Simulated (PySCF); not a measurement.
Compound: Hf(C5H4CN)Cl3, C₆H₄Cl₃HfN (singlet state).
Bonds: Hf1–C2, Hf1–C5, Hf1–C6, Hf1–C7, Hf1–C8, Hf1–Cl13, Hf1–Cl14, Hf1–Cl15, C2–C3, C2–C5, C2–C8, C3–N4, C5–C6, C6–C7, C7–C8. Hydrogens: H9 on C5; H10 on C6; H11 on C7; H12 on C8.

The calculation used PBE0-D3(BJ)/def2-SVP geometry optimisation, gas phase, def2 core potentials past Kr in PySCF 2.14.0.

What internal coordinates does the optimisation give?

| bond | length (Å) |
| --- | --- |
| Hf1–C2 | 2.514 |
| Hf1–C5, Hf1–C8 | 2.520 |
| Hf1–C6, Hf1–C7 | 2.511 |
| Hf1–Cl13, Hf1–Cl14, Hf1–Cl15 | 2.345 |
| C2–C3 | 1.424 |
| C2–C5, C2–C8 | 1.426 |
| C3–N4 | 1.159 |
| C5–C6, C7–C8 | 1.409 |
| C5–H9, C8–H12 | 1.088 |
| C6–C7 | 1.422 |
| C6–H10, C7–H11 | 1.089 |

Bonds in one row agree within 0.01 Å and their mean is given. A selection of angles:
| angle | degrees |
| --- | --- |
| C2–Hf1–C5 | 32.9 |
| C2–Hf1–C6 | 54.2 |
| C2–Hf1–Cl13 | 96.2 |
| C2–Hf1–Cl14 | 140.9 |
| C2–Hf1–Cl15 | 98.8 |
| C5–Hf1–C6 | 32.5 |
| C5–Hf1–C7 | 54.3 |
| C5–Hf1–C8 | 54.6 |
| C5–Hf1–Cl13 | 129.0 |
| C5–Hf1–Cl14 | 119.0 |
| C5–Hf1–Cl15 | 85.0 |
| C6–Hf1–C7 | 32.9 |
| C6–Hf1–Cl13 | 138.9 |
| C6–Hf1–Cl14 | 89.2 |
| C6–Hf1–Cl15 | 106.1 |
| C7–Hf1–C8 | 32.5 |
| C7–Hf1–Cl13 | 108.2 |
| C7–Hf1–Cl14 | 88.1 |
| C7–Hf1–Cl15 | 137.8 |
| C8–Hf1–Cl14 | 116.9 |
| C8–Hf1–Cl15 | 131.6 |
| Cl13–Hf1–Cl14 | 106.1 |
| Hf1–C2–C3 | 118.3 |
| Hf1–C2–C5 | 73.7 |
| C3–C2–C5 | 125.9 |
| C5–C2–C8 | 108.2 |
| C2–C3–N4 | 179.5 |
| Hf1–C5–C2 | 73.4 |
| Hf1–C5–C6 | 73.4 |
| Hf1–C5–H9 | 118.4 |
| C2–C5–C6 | 107.5 |
| C2–C5–H9 | 125.4 |
| C6–C5–H9 | 127.1 |
| Hf1–C6–C5 | 74.1 |
| Hf1–C6–C7 | 73.7 |
| Hf1–C6–H10 | 117.5 |
| C5–C6–C7 | 108.4 |
| C5–C6–H10 | 125.8 |
| C7–C6–H10 | 125.8 |
| Hf1–C8–H12 | 118.5 |

Torsions: C5–Hf1–C2–C3 122° (anticlinal); C2–Hf1–C6–C5 -38° (synclinal); C2–Hf1–C7–C6 -78° (synclinal). The mirror-image conformer, all signs reversed, is as good.

Hf1 (hafnium bonded to 5 C and 3 Cl) has angles from 32.5° to 140.9°. All 3 Cl–Hf bonds measure 2.345 to 2.346 Å.

Point group: near Cs, missed by 0.16 Å at most; the miss may be what the optimiser left on a soft mode. Not checked by PBE0-D3(BJ)/def2-SVP frequencies. Torsions: Hf1–C2–C5–Hf1 0°, Hf1–C2–C8–Hf1 0°, Hf1–C5–C6–Hf1 0°, Hf1–C6–C7–Hf1 0°, Hf1–C7–C8–Hf1 0°.

Timing: the PBE0-D3(BJ)/def2-SVP geometry optimisation behind this (15 atoms in its input) took 9 min of wall time on one thread of AMD EPYC, with a peak memory of 1.2 GiB. The host was shared, so the time is rough.
